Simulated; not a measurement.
Effect of the nuclear size on the mendelevium ion Md40+, [Kr] 4d10 4f14 5s1. Method: Dirac Kohn-Sham, BLYP, spin-unpolarised, spherical densities, finite nucleus; Fermi nuclear charge, rms radius 5.89 fm; computed with a radial shooting solver on a logarithmic mesh with Libxc functionals. The rms radius is varied about that value; shifts are against it.

rms radius (fm),total energy shift (eV),density at nucleus (e/bohr^3),1s1/2 shift (meV),2s1/2 shift (meV),4s1/2 shift (meV),4p1/2 shift (meV),5s1/2 shift (meV),5p1/2 (empty) shift (meV),6s1/2 (empty) shift (meV)
4.9317,-268,1.505e+07,-101000,-18800,-1310,-152,-449,-51.8,-213
5.6093,-80.5,1.374e+07,-30200,-5640,-393,-45.6,-135,-15.6,-63.8
5.8921,0,1.327e+07,0.000,0.000,0.000,0.000,0.000,0.000,0.000
6.1396,71.4,1.288e+07,26800,5000,348,40.6,119,13.9,56.6
6.8113,269,1.197e+07,101000,18900,1310,154,450,52.4,213

Slopes of the eigenvalues against <r^2> in GHz/fm^2, as finite differences over the two radii next to the reference (eigenvalue slopes, not the field-shift constants of lines): 1s1/2 2210000, 2s1/2 413000, 4s1/2 28700, 4p1/2 3350, 5s1/2 9850, 5p1/2 (empty) 1140, 6s1/2 (empty) 4670.

Timing: 5 timed runs behind this took 0.09 to 0.1 s of wall time each (median 0.09 s), on one thread (processor not recorded).
